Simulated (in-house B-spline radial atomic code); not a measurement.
## Rn⁵⁺: [Xe] (4f5/2)6 (4f7/2)7 5d10 (5f5/2)1 6s2 (6p1/2)1 (an excited or competing configuration)

Computed with a B-spline radial code for spherical atoms: Dirac-Hartree-Fock, average of the jj configuration, Fermi nucleus of rms radius 5.6915 fm.

Effective charges: Z_r = [3n² - l(l+1)]/(2<r>) from the radius, Z_e = n√(-2ε) from the energy, and Slater's rules. Values are occupation-weighted means over j. An effective charge above Z reflects the relativistic contraction of the inner shells.

```json
{"shell": "1s", "electrons": "2", "ε (eV)": "-99161", "<r> (bohr)": "0.01504", "Z_r": "99.71", "Z_e": "85.37", "Slater": "85.70"}
{"shell": "2s", "electrons": "2", "ε (eV)": "-18282", "<r> (bohr)": "0.0625", "Z_r": "96.00", "Z_e": "73.31", "Slater": "81.85"}
{"shell": "2p", "electrons": "6", "ε (eV)": "-15725", "<r> (bohr)": "0.05736", "Z_r": "87.17", "Z_e": "67.99", "Slater": "81.85"}
{"shell": "3s", "electrons": "2", "ε (eV)": "-4624.2", "<r> (bohr)": "0.1623", "Z_r": "83.17", "Z_e": "55.31", "Slater": "74.75"}
{"shell": "3p", "electrons": "6", "ε (eV)": "-3879", "<r> (bohr)": "0.1645", "Z_r": "75.98", "Z_e": "50.65", "Slater": "74.75"}
{"shell": "3d", "electrons": "10", "ε (eV)": "-3068.7", "<r> (bohr)": "0.1507", "Z_r": "69.69", "Z_e": "45.05", "Slater": "64.85"}
{"shell": "4s", "electrons": "2", "ε (eV)": "-1204.1", "<r> (bohr)": "0.3553", "Z_r": "67.55", "Z_e": "37.63", "Slater": "58.25"}
{"shell": "4p", "electrons": "6", "ε (eV)": "-951.93", "<r> (bohr)": "0.3775", "Z_r": "60.93", "Z_e": "33.46", "Slater": "58.25"}
{"shell": "4d", "electrons": "10", "ε (eV)": "-645.91", "<r> (bohr)": "0.3954", "Z_r": "53.12", "Z_e": "27.56", "Slater": "46.85"}
{"shell": "4f", "electrons": "13", "ε (eV)": "-325.28", "<r> (bohr)": "0.4008", "Z_r": "44.91", "Z_e": "19.56", "Slater": "35.80"}
{"shell": "5s", "electrons": "2", "ε (eV)": "-296.3", "<r> (bohr)": "0.766", "Z_r": "48.96", "Z_e": "23.33", "Slater": "29.20"}
{"shell": "5p", "electrons": "6", "ε (eV)": "-217.62", "<r> (bohr)": "0.8566", "Z_r": "42.61", "Z_e": "20.00", "Slater": "29.20"}
{"shell": "5d", "electrons": "10", "ε (eV)": "-119.56", "<r> (bohr)": "1.031", "Z_r": "33.46", "Z_e": "14.82", "Slater": "15.85"}
{"shell": "6s", "electrons": "2", "ε (eV)": "-80.041", "<r> (bohr)": "1.7", "Z_r": "31.77", "Z_e": "14.55", "Slater": "10.15"}
{"shell": "6p", "electrons": "1", "ε (eV)": "-66.971", "<r> (bohr)": "1.876", "Z_r": "28.25", "Z_e": "13.31", "Slater": "10.15"}
{"shell": "5f", "electrons": "1", "ε (eV)": "-42.53", "<r> (bohr)": "1.764", "Z_r": "17.86", "Z_e": "8.84", "Slater": "9.00"}
```

The least bound orbital is 5f5/2 at -42.53 eV, while the most diffuse is 6p1/2 (<r> = 1.876 bohr against 1.764 bohr): energy order and size order differ. The part-filled 4f shell lies below the filled 6s shell in orbital energy.

For the 1s electron the small component carries 10.9 % of the norm, the zero-frequency Breit interaction raises the level by 404.3 eV, self-energy by 267.8 eV, and vacuum polarisation lowers it by 60.72 eV.

Time and hardware: the run behind this took 1.7 s of wall time on one thread (processor not recorded).
